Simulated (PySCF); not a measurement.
**The first ionisation energy along the 6p block**

All values are computed (PySCF 2.14, energy differences of UHF-based or UKS calculations, no spin-orbit coupling). Values in eV. The last column holds reference values (NIST; (s) semi-empirical, (t) theoretical, else measured). Unmarked ones compare directly (S terms, centres of terms, or small fine structure); those marked * lie between the lowest fine-structure levels and include a spin-orbit shift.

```csv
element,configurations,UHF,PBE,PBE0,r2SCAN,MP2 (valence),SCS-MP2 (valence),reference
"Tl (aug-cc-pVDZ-PP with ECP60MDF, ECP)",[Xe] 4f14 5d10 6s2 6p1 → [Xe] 4f14 5d10 6s2,4.999,5.413,5.427,5.486,5.127,5.105,5.464
"Bi (aug-cc-pVDZ-PP with ECP60MDF, ECP)",[Xe] 4f14 5d10 6s2 6p3 → [Xe] 4f14 5d10 6s2 6p2,8.232,8.586,8.658,8.782,8.498,8.402,7.286 *
"Po (aug-cc-pVDZ-PP with ECP60MDF, ECP)",[Xe] 4f14 5d10 6s2 6p4 → [Xe] 4f14 5d10 6s2 6p3,7.237,8.275,8.258,8.225,7.670,7.683,8.418 *
"At (aug-cc-pVDZ-PP with ECP60MDF, ECP)",[Xe] 4f14 5d10 6s2 6p5 → [Xe] 4f14 5d10 6s2 6p4,9.027,9.981,9.997,9.968,9.557,9.541,9.318 *
"Rn (aug-cc-pVDZ-PP with ECP60MDF, ECP)",[Rn] → [Xe] 4f14 5d10 6s2 6p5,10.891,11.710,11.771,11.787,11.509,11.456,10.748 *
```

Task: Fill in the row of Pb (aug-cc-pVDZ-PP with ECP60MDF, ECP) ([Xe] 4f14 5d10 6s2 6p2 → [Xe] 4f14 5d10 6s2 6p1).

Result: UHF 6.574; PBE 6.984; PBE0 7.020; r2SCAN 7.100; MP2 (valence) 6.775; SCS-MP2 (valence) 6.719; reference 7.417 * (eV).

For Pb, Bi, Po, At a determinant mixes LS terms or the coupling is close to jj, so these rows are model values.

"Valence" correlates the outer s and p shells and, in groups 3 to 12 and the f block, the outer d or f shell, open or full, or the next shell where the ion has no valence electron left; the wider scheme adds the next inner shell.
